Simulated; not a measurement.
Charge is removed step by step from the 1s1/2 level of No, starting from [Rn] 5f14 7s2. All-electron calculation, Dirac Kohn-Sham, PBE, spin-unpolarised, spherical densities, finite nucleus; Fermi nuclear charge, rms radius 5.9 fm (estimated from 0.836 A^(1/3) + 0.57 fm). Program: a radial shooting solver on a logarithmic mesh with Libxc functionals.

| removed (e) | E - E(0) (eV) | eigenvalue (eV) | E minus straight line (eV) |
|---|---|---|---|
| 0 | 0.000 | -149467 | 0.000 |
| 0.25 | 37425 | -149931 | -173.012 |
| 0.5 | 74965 | -150393 | -230.305 |
| 0.75 | 112621 | -150853 | -172.400 |
| 1 | 150392 | -151309 | 0.000 |

Removing the whole electron costs 150392 eV by Delta-SCF, against 149467 eV from minus the eigenvalue at the starting occupation. Slater's transition state (half an electron removed) gives 150393 eV. Integrating minus the eigenvalue over the occupation (Janak's theorem) gives 150392 eV. The mean slope of the eigenvalue, de/dn, is 1840 eV per electron.

Run times: 5 timed runs behind this took 0.21 to 0.25 s of wall time each (median 0.23 s), on one thread (processor not recorded).
